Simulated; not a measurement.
A geometry optimisation was started from the structure below. Cu2Br2, start arrangement: two intended bridges, folded.

```xyz
4

Cu    -0.4186    -0.5488    -1.5120
Cu    -0.4186    -0.5488     1.5120
Br     1.8443    -0.5488     0.0000
Br    -1.0070     1.6463     0.0000
```
Charge 0, spin multiplicity 1.

Task: What does the optimisation end at, by B3LYP (VWN5)-D3(BJ)/def2-TZVP, restricted?

Result: After 8 energy evaluations the energy has fallen by 167.5 kJ/mol and the network of the start is kept, and the end is planar, 4 bonds (2 Br with 2 neighbours, 2 Cu with 2 neighbours). The end point (D2h): minimum.

Final geometry:
```xyz
4

Cu     0.0001     0.0000    -1.2286
Cu     0.0001     0.0000     1.2286
Br     1.6427    -1.2623     0.0000
Br    -1.6428     1.2621     0.0000
```

Bonds are judged by distance (1.2 times the sum of covalent radii, 1.32 for bridging hydrogen, 1.5 where pieces are held stiffly; atoms across a flat four-ring of two O, N, S or halogen bridges, and doubly bridged s-block atoms, are not joined).
